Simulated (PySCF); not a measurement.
imidazole cation (C3H4N2), SMILES c1c[nH]cn1 (connectivity only; charge and spin as stated), charge +1, multiplicity 2.

The structure is a stationary point at PBE0-D3(BJ)/def2-SVP. The spin state was assumed, not searched.

Two levels are set side by side: PBE/def2-TZVP (PySCF) and CAM-B3LYP/def2-TZVP (PySCF). Same geometry, gas phase. Differences are taken from unrounded values.

| quantity | CAM-B3LYP |
|---|---|
| α-spin orbital gap (eV) | 9.77 |
| β-spin orbital gap (eV) | 6.38 |
| mean polarisability (bohr³) | 38.4 |

Problem. What does PBE give, and how far is it from CAM-B3LYP? (The exact figures need the calculation; the answer reports its results.)

Solution. 
| quantity | PBE | PBE minus CAM-B3LYP |
|---|---|---|
| α-spin orbital gap (eV) | 4.95 | -4.83 |
| β-spin orbital gap (eV) | 0.95 | -5.43 |
| mean polarisability (bohr³) | 39.1 | 0.6 |

Rough cost on one machine, each run with all the roots and properties that it gave: CAM-B3LYP against PBE within a factor of 2.
